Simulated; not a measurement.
All-electron atom: the radon ion Rn7+ in [Xe] 4f14 5d10 6s1. All-electron calculation, non-relativistic Kohn-Sham, PBE, spin-polarised, spherical densities, point nucleus; open shells are filled with parallel spins first (spin-orbit coupling, left out, can overturn this in heavy ions); relativity is left out, which matters for an element this heavy. Program: a radial shooting solver on a logarithmic mesh with Libxc functionals.

Unscreened Slater integrals over Kohn-Sham orbitals (cm^-1). They are taken over the spin-up orbitals. Empty in this configuration: 6p.

| integral | value |
|---|---|
| F0(6s,6s) | 108840 |
| F0(6s,5d) | 128830 |
| G2(6s,5d) | 17598 |
| F0(6s,5p) | 131890 |
| G1(6s,5p) | 10724 |
| F0(6s,5s) | 132940 |
| G0(6s,5s) | 7334.9 |
| F0(6s,6p) | 104080 |
| G1(6s,6p) | 71938 |
| F0(5d,5d) | 189820 |
| F2(5d,5d) | 101160 |
| F4(5d,5d) | 68681 |
| F0(5d,5p) | 202230 |
| F2(5d,5p) | 106960 |
| G1(5d,5p) | 134960 |
| G3(5d,5p) | 85035 |
| F0(5d,5s) | 206550 |
| G2(5d,5s) | 102890 |
| F0(5d,6p) | 120300 |
| F2(5d,6p) | 42303 |
| G1(5d,6p) | 12753 |
| G3(5d,6p) | 12556 |
| F0(5p,5p) | 218000 |
| F2(5p,5p) | 118240 |
| F0(5p,5s) | 223650 |
| G1(5p,5s) | 155630 |
| F0(5p,6p) | 122890 |
| F2(5p,6p) | 37550 |
| G0(5p,6p) | 6926.2 |
| G2(5p,6p) | 9685.2 |
| F0(5s,5s) | 229890 |
| F0(5s,6p) | 123790 |
| G1(5s,6p) | 9771.4 |
| F0(6p,6p) | 100090 |
| F2(6p,6p) | 55496 |

Time and hardware: the calculation behind this took 0.25 s of wall time on one thread (processor not recorded).
